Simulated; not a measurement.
Consider the ligand exchange at the Si–C bond: `BC([SiH3])Cl` + `O[SiH](F)[SeH]` → `F[SiH]([SeH])O[SiH3]` + `BCCl`.

Calculated with an electronic-structure code (gas phase, PBE0-D4/def2-TZVP geometries, no zero-point term in ΔE). CCSD(T)/CBS adds triple-zeta CCSD(T) − MP2 to the extrapolated MP2 energy (def2 sets, frozen cores). DFT in def2-TZVPP. HSE06 is defined as in plane-wave codes. For Se outer-core shells are correlated without core-valence functions, which leaves a few kJ/mol of doubt a bond. Scalar relativity is left out up to krypton. Each species was taken in one conformer, which may not be the lowest.

`BC([SiH3])Cl`:

Z-matrix (Å, degrees):
```
C
Si 1 1.915
Cl 1 1.790 2 106.1
B 1 1.529 2 105.8 3 -125.0
H 1 1.094 2 104.3 3 114.2
H 2 1.483 1 109.6 3 67.4
H 2 1.481 1 107.3 3 -52.4
H 2 1.486 1 109.5 3 -172.0
H 4 1.193 1 121.9 2 101.5
H 4 1.198 1 117.5 2 -73.8
```

`O[SiH](F)[SeH]`:

Z-matrix (Å, degrees):
```
Si
F 1 1.593
Se 1 2.267 2 103.3
O 1 1.626 2 111.6 3 121.4
H 1 1.471 2 108.6 3 -122.2
H 3 1.470 1 91.2 2 177.2
H 4 0.960 1 118.0 2 -73.2
```

`F[SiH]([SeH])O[SiH3]`:

Cartesian coordinates in Å:
```
F -0.452 -2.567 0.051
Si 0.227 -1.308 -0.642
Se 2.301 -0.971 0.203
O -0.755 -0.050 -0.391
Si -0.838 1.485 0.195
H 0.367 -1.587 -2.083
H 1.773 -0.812 1.565
H -0.253 1.539 1.558
H -2.270 1.862 0.244
H -0.098 2.408 -0.700
```

`BCCl`:

Cartesian coordinates in Å:
```
B 0.584 0.446 0.582
C -0.306 -0.339 -0.414
Cl -2.051 0.026 -0.398
H 1.755 0.199 0.569
H 0.149 1.260 1.337
H -0.189 -1.415 -0.239
H 0.058 -0.177 -1.436
```

(1) Is it downhill or uphill in electronic energy at CCSD(T)/CBS, and by how much? (Best estimate.)

(2) What do these levels give: HSE06-D4, PBE, CCSD(T)/def2-SVP, HF/def2-TZVPP, SCS-MP2/def2-TZVPP, HF/def2-QZVPP? (Best estimate.)

Largest T1 diagnostic among the species: 0.011.

## Answers

(1) The calculation gave: Downhill: ΔE = -92.6 kJ/mol.

(2) The program gave: HSE06-D4 -82.0, PBE -73.9, CCSD(T)/def2-SVP -87.2, HF/def2-TZVPP -123.9, SCS-MP2/def2-TZVPP -98.6, HF/def2-QZVPP -126.4 kJ/mol.

In def2-TZVPP, CCSD(T) changes the Hartree–Fock value by +31.9 kJ/mol (the triples alone add +5.3 kJ/mol) and MP2 changes it by +32.5 kJ/mol. From BLYP to BHLYP (50 % exact exchange), in def2-TZVPP and without D4, ΔE moves by −16.1 kJ/mol.

Wall-clock times of runs on species here (7 to 10 atoms): PBE0-D4/def2-TZVPP single point (4 runs), 1.8 to 7.5 s each; CCSD(T)/def2-SVP single point (4 runs), 1 to 6.5 s each; MP2/def2-QZVPP single point (4 runs), 8.5 to 49 s each; PBE0-D4/def2-TZVP relaxation (4 runs), 13 s to 2.9 min each; CCSD(T)/def2-TZVPP single point (4 runs), 17 s to 2.2 min each; PBE0-D4/def2-TZVP vibrational analysis (4 runs), 53 s to 4.4 min each. They ran on 2 to 4 threads of various Arm Neoverse and Intel Xeon processors (where recorded). Some hosts were shared, so the times are rough. The program was a development build.
